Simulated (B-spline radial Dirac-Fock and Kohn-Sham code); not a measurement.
# Magnetic form factor of the 3d shell of Pu⁶⁸⁺

System: Pu⁶⁸⁺ in the configuration [Ar] 3d8.

Model: Dirac-Fock densities. Program: a B-spline atomic structure program. ⟨j_K⟩ is the integral of the 3d radial density with the spherical Bessel function j_K(4πsr), s = sin θ/λ.

| s (Å⁻¹) | ⟨j0⟩ | ⟨j2⟩ | ⟨j4⟩ |
| --- | --- | --- | --- |
| 0 | 1.0000 | 0.0000 | 0.0000 |
| 0.05 | 0.9996 | 0.0001 | 0.0000 |
| 0.1 | 0.9986 | 0.0006 | 0.0000 |
| 0.15 | 0.9968 | 0.0013 | 0.0000 |
| 0.2 | 0.9944 | 0.0022 | 0.0000 |
| 0.25 | 0.9912 | 0.0035 | 0.0000 |
| 0.3 | 0.9874 | 0.0050 | 0.0000 |
| 0.35 | 0.9829 | 0.0068 | 0.0000 |
| 0.4 | 0.9777 | 0.0089 | 0.0000 |
| 0.45 | 0.9718 | 0.0112 | 0.0001 |
| 0.5 | 0.9653 | 0.0138 | 0.0001 |
| 0.6 | 0.9505 | 0.0196 | 0.0002 |
| 0.7 | 0.9332 | 0.0263 | 0.0003 |
| 0.8 | 0.9137 | 0.0339 | 0.0005 |
| 0.9 | 0.8920 | 0.0421 | 0.0008 |
| 1 | 0.8684 | 0.0510 | 0.0012 |
| 1.1 | 0.8431 | 0.0605 | 0.0017 |
| 1.2 | 0.8162 | 0.0703 | 0.0023 |
| 1.4 | 0.7585 | 0.0909 | 0.0041 |
| 1.6 | 0.6969 | 0.1120 | 0.0066 |

Radial moments of the shell: ⟨r²⟩ = 0.01915, ⟨r⁴⟩ = 0.0006178, ⟨r⁶⟩ = 3.015e-05 in powers of bohr.

Values without a named source are computed, but for edge energies of neutral atoms, which are taken from tables.
